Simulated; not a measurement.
`[OH][Zr]([F])([Cl])[Cl]` + `CCO` → `CC[O][Zr]([OH])([F])[Cl]` + HCl  (ligand exchange at a Zr–Cl bond)

Isolated molecules relaxed with PBE0-D4/def2-TZVP; ΔE leaves out vibrations. CCSD(T)/CBS adds triple-zeta CCSD(T) − MP2 to the extrapolated MP2 energy (def2 sets, frozen cores). This one scheme is used for every species. DFT in def2-TZVPP. Elements past krypton have def2 core potentials. For Zr outer-core shells are correlated without core-valence functions, which leaves a few kJ/mol of doubt a bond. Each species was taken in one conformer, which may not be the lowest.

(1) Is it downhill or uphill in electronic energy at CCSD(T)/CBS, and by how much? (An estimate is asked.)

(2) What do these levels give: LDA (SPW92), r2SCANh-D4, BHLYP-D4, ωB97X-V, PBE-QIDH, PBE0, r2SCANh, r2SCAN0, CAM-B3LYP, CCSD/def2-SVP, HF/CBS(def2), MP2/CBS(def2)? (Best estimate.)

Largest T1 diagnostic among the species: 0.016.

## Answers

(1) Computed: Uphill: ΔE = +2.8 kcal/mol.

(2) Computed: LDA (SPW92) 2.9, r2SCANh-D4 4.4, BHLYP-D4 3.3, ωB97X-V 3.1, PBE-QIDH 3.9, PBE0 4.9, r2SCANh 4.7, r2SCAN0 5.0, CAM-B3LYP 2.4, CCSD/def2-SVP -0.8, HF/CBS(def2) 5.0, MP2/CBS(def2) 2.9 kcal/mol.

From BLYP to BHLYP (50 % exact exchange), in def2-TZVPP and without D4, ΔE moves by +1.0 kcal/mol. Leaving LDA and LC-ωPBE aside and taking each functional with its dispersion term where it has one, the values, not all of them listed here, spread over 2.9 kcal/mol, from CAM-B3LYP-D4 to r2SCAN0-D4. LDA lies −1.4 kcal/mol from PBE without D4.

Wall-clock times of runs on species here (2 to 13 atoms): PBE0-D4/def2-TZVPP single point (4 runs), 0.2 to 2.6 s each on 2 to 4 threads, plus one NVIDIA H100 GPU for one of the runs; PBE0-D4/def2-TZVP vibrational analysis (4 runs), 1.5 to 82 s each on 2 to 4 threads, plus one NVIDIA H100 GPU for one of the runs. They ran on AMD EPYC 7R13 or AMD EPYC 9R45 (where recorded). Some hosts and some GPUs were shared, and the program was a development build.
